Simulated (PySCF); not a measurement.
PySCF input:

```python
from pyscf import gto, scf, dft

mol = gto.M(
    atom='''
    Sn   -0.00000000   -0.00000000   -1.30503926
    Sn    0.00000000    0.00000000    1.24518022
    H     0.00000000    0.00000000    2.99295211
    ''',
    basis='def2-tzvpd',
    ecp='def2-tzvp',
    charge=-1,
    spin=0,
    verbose=4,
)

mf = dft.RKS(mol, xc='tpssh').density_fit(auxbasis='def2-universal-jkfit')
mf.grids.level = 3
mf.conv_tol = 1e-9
mf.max_cycle = 100
mf.max_memory = 1500
mf.kernel()
if not mf.converged:
    mf = mf.newton()
    mf.kernel(mf.make_rdm1())
mf.analyze()
```

Question: Which total energy does the run end on?

Answer: -429.09316 Eh (TPSSh/def2-TZVPD).

It need not be the lowest isomer of its formula. Whether it binds its extra electron was not tested at this geometry.
